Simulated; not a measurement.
# Two structures, one formula

The two ends of one reaction step of CH6GeO2, closed shell (PBE0-D4/def2-TZVP).

A:

Ge1  (-0.413, -0.623, 0.418)
O2  (0.916, 1.575, 1.389)
O3  (-1.093, -1.809, -0.823)
C4  (-0.394, -0.752, -1.473)
H5  (1.834, 1.574, 1.103)
H6  (0.659, -1.303, 1.261)
H7  (-1.551, 0.085, 1.144)
H8  (0.539, 2.386, 1.039)
H9  (0.521, -1.050, -1.988)
H10  (-1.018, -0.083, -2.069)
(Å)

B:

```
10
angstrom
Ge -0.3615 -0.2829 1.1456
O 0.6756 1.0846 1.6014
O -0.8328 -0.1401 -0.5563
C 0.1692 -0.1920 -1.5467
H 0.8751 0.6419 -1.4597
H 0.5341 -1.5101 1.3587
H -1.6928 -0.2648 1.9057
H 0.2124 1.9252 1.5807
H 0.7386 -1.1300 -1.5068
H -0.3178 -0.1316 -2.5225
```

Computed with an electronic-structure code (basis: def2-TZVPP); correlated methods freeze the cores. Filled d shells of the heavier atoms are correlated. The def2 sets are not built for correlating such inner shells, so the correlated values are less sure here. B3LYP uses VWN-RPA correlation.

(1) Which structure is lower at CCSD(T), and by how much? (Judge from chemistry; the value comes from the calculation.)

No T1 diagnostic of these runs exceeds 0.014.

## Answers

(1) By the calculation: B, by 2.175 eV (electronic energy, against the other). By their contacts, A is a complex of CH₄GeO ([CH2]1[O][GeH2]1) + H₂O and B is CH₆GeO₂ ([CH3][O][GeH2][OH]).

All methods give the same order:

| method | E(B) − E(A) (eV) |
| --- | --- |
| SPW92 | -1.989 |
| PBE-D4 | -1.917 |
| BLYP-D4 | -2.031 |
| r2SCAN-D4 | -2.105 |
| B97M-V | -2.131 |
| PBE0-D4 | -2.093 |
| B3LYP-D4 | -2.169 |
| r2SCAN0-D4 | -2.209 |
| BHLYP-D4 | -2.388 |
| CAM-B3LYP-D4 | -2.277 |
| wB97X-V | -2.233 |
| wB97M-V | -2.147 |
| B2PLYP | -2.184 |
| PBE-QIDH | -2.217 |
| RPA on PBE | -2.122 |
| HF | -2.632 |
| MP2 | -2.175 |
| CCSD | -2.250 |
| CCSD(T) | -2.175 |

Labels in which every atom is bracketed show which atoms are joined, not bond orders.

For scale, one of the runs: CCSD(T)/def2-TZVPP, 225 basis functions, launched by `dft run in.yaml --threads 4 --pin off --events-out ev --progress --plain --max-ram 9574MiB`. Time: 2.7 min of wall clock on 4 CPU threads of an Arm Neoverse V1; the host was shared. Peak host memory: 3.9 GiB.
